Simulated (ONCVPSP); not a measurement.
**Pm (Z = 61): what ONCVPSP 4.0.1 does with a changed input**

Command:

```bash
oncvpsp.x < Pm.dat > Pm.out
```

Input:

```
# ATOM AND REFERENCE CONFIGURATION
# atsym  z   nc   nv     iexc    psfile
  Pm 61.00    9    5        4      upf
#
#   n    l    f
    1    0    2.00
    2    0    2.00
    2    1    6.00
    3    0    2.00
    3    1    6.00
    3    2   10.00
    4    0    2.00
    4    1    6.00
    4    2   10.00
    4    3    4.50
    5    0    2.00
    5    1    6.00
    5    2    0.50
    6    0    2.00
#
# PSEUDOPOTENTIAL AND OPTIMIZATION
# lmax
    3
#
#   l,   rc,      ep,       ncon, nbas, qcut
    0    2.35    0.00    4    8    6.10
    1    1.80    0.00    4    8    3.80
    2    2.95    0.00    4    8   25.00
    3    0.95    0.00    3    7   17.70
#
# LOCAL POTENTIAL
# lloc, lpopt,  rc(5),   dvloc0
    4    5    0.80    0.00
#
# VANDERBILT-KLEINMAN-BYLANDER PROJECTORs
# l, nproj, debl
    0    2    3.60
    1    2    3.80
    2    2    3.10
    3    1    2.30
#
# MODEL CORE CHARGE
# icmod, fcfact, rcfact
    2    0.45    1.10
#
# LOG DERIVATIVE ANALYSIS
# epsh1, epsh2, depsh
   -3.00    5.00    0.02
#
# OUTPUT GRID
# rlmax, drl
    6.00    0.01
#
# TEST CONFIGURATIONS
# ncnf
    4
# nvcnf
#   n    l    f
    5
    4    3    5.00
    5    0    2.00
    5    1    6.00
    5    2    0.00
    6    0    2.00
#
    5
    4    3    5.00
    5    0    2.00
    5    1    6.00
    5    2    0.00
    6    0    1.00
#
    5
    4    3    5.00
    5    0    2.00
    5    1    6.00
    5    2    0.00
    6    0    0.00
#
    6
    4    3    5.00
    5    0    2.00
    5    1    6.00
    5    2    0.00
    6    0    0.00
    6    1    2.00
#
```

Output (end):

```

Calculating optimized projector #   1

 for l=   1

    Fraction of norm inside rc  0.640668
    Optimizing pswf for qcut=   3.80 a_B^-1,  ecut=   7.20 Ha
    Residual kinetic energy error=  5.90D-03 Ha

    Energy error per electron        Cutoff
         Ha          eV             Ha
         0.01000     0.27211        4.64
         0.00100     0.02721       45.37
         0.00010     0.00272       62.30
         0.00001     0.00027       81.14

Calculating optimized projector #   2

 for l=   1

    Fraction of norm inside rc  0.105193
    Optimizing pswf for qcut=   3.80 a_B^-1,  ecut=   7.20 Ha
    Residual kinetic energy error=  2.42D-02 Ha

    Energy error per electron        Cutoff
         Ha          eV             Ha
         0.01000     0.27211       10.88
         0.00100     0.02721       34.70
         0.00010     0.00272       72.18
         0.00001     0.00027       82.60

   Wellstate for l =  2  n =  8
     eigenvalue =   3.0148
     asymptotic potential =   3.5148
     half-point radius =  4.7275

Calculating optimized projector #   1

 for l=   2

    Fraction of norm inside rc  0.558674
    Optimizing pswf for qcut=  25.00 a_B^-1,  ecut= 312.50 Ha
    Residual kinetic energy error= -2.68D+01 Ha
 ERROR pspot:  first pseudo wave function has node,          program will stop
 ERROR pspot: try changing psp parameters for this l
```

This input was made by a single change from one that runs to its end. What was changed?

The change: qcut of l = 2 set to 25.00. The program stops during the generation: "ERROR pspot: first pseudo wave function has node, program will stop".

Run times: of two timed runs behind this (1 unconverged or failed), the shorter lasted 1 s of wall time and the longer 5.6 s, on one thread (processor not recorded).
